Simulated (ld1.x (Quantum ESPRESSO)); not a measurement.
Plane-wave convergence, TM potential for Fr

```json
{
  "Element": "francium (Fr)",
  "Generator": "ld1.x (Quantum ESPRESSO) 7.5",
  "Type": "norm-conserving Troullier–Martins (Kleinman–Bylander form)",
  "Functional": "LDA (PZ)",
  "Relativity": "fully relativistic",
  "Frozen core": "[Xe] 4f14 5d10",
  "Valence charge": "9",
  "Reference configuration": "6s2 6p6 6d0 7s1 7p0",
  "Partial waves": "6s (bound): rc 2.80 bohr; 6p (bound): rc 2.85 bohr; 6d (bound, empty): rc 4.20 bohr",
  "Local potential": "the d channel",
  "Core correction": "none"
}
```

Open shells are filled in proportion to 2j + 1 (rel_dist='average').

Occupied shells without a wave of their own: 7s. They enter only through the test configuration that unscreens the potential.

The pseudo-atom Hamiltonian at the reference potential is diagonalised in spherical Bessel functions j_l(qr) that vanish at 20 bohr, with q² up to the cutoff. All-electron valence levels (Ry): 6s -2.0939, 7s -0.1719, 6p1/2 -1.1574, 7p1/2 -0.0610, 6p3/2 -0.8179, 7p3/2 -0.0436, 6d3/2 -0.0273, 6d5/2 -0.0211.

Problem. How do the lowest levels (Ry) of each channel move with the cutoff, and are there ghosts?

Solution.

```tsv
cutoff (Ry)	s #1	s #2	s #3	p1/2 #1	p1/2 #2	p3/2 #1	p3/2 #2	p3/2 #3	d3/2 #1	d5/2 #1	f #1	Σ f·Δε (mRy)
8	-2.0817	-0.1910	0.0047	-1.1548	-0.0607	-0.8109	-0.0431	0.0675	-0.0228	-0.0228	0.0807	57.9
10	-2.0900	-0.1911	0.0047	-1.1549	-0.0607	-0.8137	-0.0432	0.0675	-0.0228	-0.0228	0.0807	29.8
12	-2.0920	-0.1912	0.0047	-1.1558	-0.0608	-0.8163	-0.0432	0.0674	-0.0228	-0.0228	0.0807	13.5
15	-2.0921	-0.1913	0.0046	-1.1571	-0.0608	-0.8176	-0.0433	0.0673	-0.0228	-0.0228	0.0807	5.4
21	-2.0935	-0.1913	0.0046	-1.1574	-0.0609	-0.8177	-0.0433	0.0673	-0.0228	-0.0228	0.0807	1.7
25	-2.0938	-0.1913	0.0046	-1.1574	-0.0609	-0.8179	-0.0433	0.0673	-0.0228	-0.0228	0.0807	0.5
30	-2.0939	-0.1913	0.0046	-1.1574	-0.0609	-0.8179	-0.0433	0.0673	-0.0228	-0.0228	0.0807	0.1
35	-2.0939	-0.1913	0.0046	-1.1574	-0.0609	-0.8179	-0.0433	0.0673	-0.0228	-0.0228	0.0807	0.1
400	-2.0939	-0.1913	0.0046	-1.1574	-0.0609	-0.8179	-0.0433	0.0673	-0.0228	-0.0228	0.0807	0.0
```

Result: no extra level below or beside the all-electron valence levels (s, p1/2, p3/2, d3/2, d5/2, f tested); 10 mRy is reached at 15 Ry and 1 mRy at 25 Ry.

Its largest configuration-test error is -427 meV.

The calculation behind this took 2.6 s of wall time on one thread (processor not recorded).
